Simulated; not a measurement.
The francium ion Fr28+, 59 electrons, occupied as [Kr] 4d10 4f13.

All-electron calculation, non-relativistic Kohn-Sham, LB94 model potential, spin-polarised, spherical densities, point nucleus; open shells are filled with parallel spins first (spin-orbit coupling, left out, can overturn this in heavy ions); relativity is left out, which matters for an element this heavy. Program: a radial shooting solver on a logarithmic mesh with Libxc functionals.

Energy parts (Ry):
part                    energy
kinetic             44317.4166
electron-nucleus  -101709.8161
Hartree             13856.3863
(The LB94 potential has no energy functional, so no total or exchange-correlation energy is given.)

Orbitals (lengths in bohr, moments of r in powers of bohr; <r^-3> diverges for s and p1/2; r(90%) holds 90 % of the orbital's charge):
| orbital | occ. | eigenvalue (Ry) | <r^-3> | <r^2> | <r> | r(90%) |
|---|---|---|---|---|---|---|
| 1s down | 1 | -6646.759 | - | 0.0004032 | 0.01738 | 0.0309 |
| 1s up | 1 | -6646.759 | - | 0.0004032 | 0.01738 | 0.0309 |
| 2s down | 1 | -1186.968 | - | 0.006213 | 0.07284 | 0.111 |
| 2s up | 1 | -1186.964 | - | 0.006213 | 0.07284 | 0.111 |
| 2p down | 3 | -1148.672 | 23740 | 0.004566 | 0.06144 | 0.0990 |
| 2p up | 3 | -1148.669 | 23740 | 0.004566 | 0.06144 | 0.0990 |
| 3s up | 1 | -335.1717 | - | 0.03766 | 0.1819 | 0.265 |
| 3s down | 1 | -335.1443 | - | 0.03765 | 0.1819 | 0.265 |
| 3p up | 3 | -316.5447 | 5318 | 0.03443 | 0.1727 | 0.256 |
| 3p down | 3 | -316.5226 | 5319 | 0.03442 | 0.1727 | 0.256 |
| 3d up | 5 | -281.6952 | 962.7 | 0.02617 | 0.1499 | 0.231 |
| 3d down | 5 | -281.6850 | 962.8 | 0.02616 | 0.1499 | 0.231 |
| 4s up | 1 | -121.5079 | - | 0.1699 | 0.3890 | 0.553 |
| 4s down | 1 | -121.4077 | - | 0.1699 | 0.3891 | 0.553 |
| 4p up | 3 | -113.0489 | 1362 | 0.1707 | 0.3886 | 0.558 |
| 4p down | 3 | -112.9484 | 1361 | 0.1708 | 0.3887 | 0.558 |
| 4d up | 5 | -97.35074 | 227.1 | 0.1696 | 0.3848 | 0.566 |
| 4d down | 5 | -97.24955 | 226.9 | 0.1697 | 0.3849 | 0.566 |
| 4f up | 7 | -75.86487 | 57.85 | 0.1585 | 0.3697 | 0.568 |
| 4f down | 6 | -75.76783 | 57.86 | 0.1586 | 0.3698 | 0.568 |
| 5s up | 0 | -61.83369 | - | 0.5847 | 0.7251 | 1.01 |
| 5s down | 0 | -61.79189 | - | 0.5851 | 0.7254 | 1.01 |
| 5p up | 0 | -58.17195 | 459.7 | 0.6105 | 0.7397 | 1.03 |
| 5p down | 0 | -58.13149 | 459.3 | 0.6110 | 0.7400 | 1.03 |

The highest occupied level is 4f down at -1030.9 eV. For comparison, the ionisation energy in NIST's Atomic Spectra Database is 980 eV (theoretical). In exact Kohn-Sham theory the highest level is minus the ionisation energy, but local and semilocal functionals leave it too shallow, through self-interaction and a potential that decays too fast; potentials with the right tail come closer. The spin density at the nucleus is -0.281 e/bohr^3 (1s 0.005, 2s 0.082, 3s -1.647, 4s 1.280). Spin moment in Bohr magnetons: 1. Summed over all electrons, <r^2> = 5.706 bohr^2, which gives a Langevin (diamagnetic) susceptibility term of -4.52 x 10^-6 cm^3/mol. The density falls to 0.001 e/bohr^3 at r = 1.21 bohr.

Timing: the calculation behind this took 0.32 s of wall time on one thread (processor not recorded).
